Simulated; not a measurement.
Computed with an electronic-structure code on PBE0-D4/def2-TZVP structures; ΔE is electronic, products minus reactants. CCSD(T)/CBS is the MP2 limit (def2-TZVPP, def2-QZVPP) plus CCSD(T) − MP2 in def2-TZVPP, frozen cores. DFT in def2-TZVPP. HSE06 is defined as in plane-wave codes. Open shells (•) are unrestricted, without spin–orbit coupling. Scalar relativity is left out up to krypton. One conformer a species, not always the lowest.

`C[N](C)[Zn][Cl]` → `C[N]C`• + `[Cl][Zn]`•  (homolysis of the N–Zn bond)

```csv
level,ΔE (kcal/mol)
LDA (SPW92),80.5
BLYP-D4,60.7
HSE06-D4,63.2
PBE-QIDH,66.8
BHLYP,56.4
HF/def2-SVP,37.7
HF/def2-QZVPP,32.4
CCSD/CBS(def2),67.3
```

Q: What does CCSD(T)/CBS give? (Estimate.)

A: The calculation gave: +70.4 kcal/mol. The listed levels differ from it by 10.1, -9.7, -7.2, -3.6, -14.0, -32.7, -38.0, -3.1 kcal/mol.

Q: What do rigid-rotor, harmonic-oscillator terms from PBE0-D4/def2-TZVP frequencies (298.15 K, 1 bar) make of the CCSD(T)/CBS value? (Best estimate.)

A: Computed: ΔZPE = -2.7 kcal/mol, ΔH = +68.1 kcal/mol, ΔS = 159 J/(mol·K), ΔG = +56.7 kcal/mol. Open shells count their whole term as degenerate.

Largest T1 diagnostic among the species: 0.017.

Leaving LDA and LC-ωPBE aside and taking each functional with its dispersion term where it has one, the values, not all of them listed here, spread over 9.3 kcal/mol, from BHLYP-D4 to ωB97X-V. LDA lies +17.5 kcal/mol from PBE without D4, its usual overbinding. From BLYP to BHLYP (50 % exact exchange), in def2-TZVPP and without D4, ΔE moves by −0.9 kcal/mol: exact exchange takes away binding that semilocal exchange gives to molecules. At CCSD(T), def2-SVP lies −4.3 kcal/mol from the extrapolated value and def2-TZVPP −3.6 kcal/mol: correlation converges slowly with the basis, and small sets miss more of it in the bonded molecule than in its fragments.

Wall times of runs on species here (2 to 11 atoms): BLYP-D4/def2-TZVPP single point (3 runs), 1.6 to 2.2 s each on 2 to 8 threads; PBE0-D4/def2-TZVPP single point (3 runs), 1.9 to 5 s each on 2 to 8 threads; CCSD(T)/def2-SVP single point, 2.9 s on 2 threads; wB97X-V/def2-TZVPP single point (3 runs), 5.5 to 7 s each on 2 to 8 threads; PBE0-D4/def2-TZVP relaxation (3 runs), 11 to 30 s each on 2 to 8 threads; PBE0-D4/def2-TZVP vibrational analysis (3 runs), 34 s to 1.9 min each on 2 to 8 threads. The processor was Arm Neoverse V2 (where recorded). Some hosts were shared, and the program was a development build.
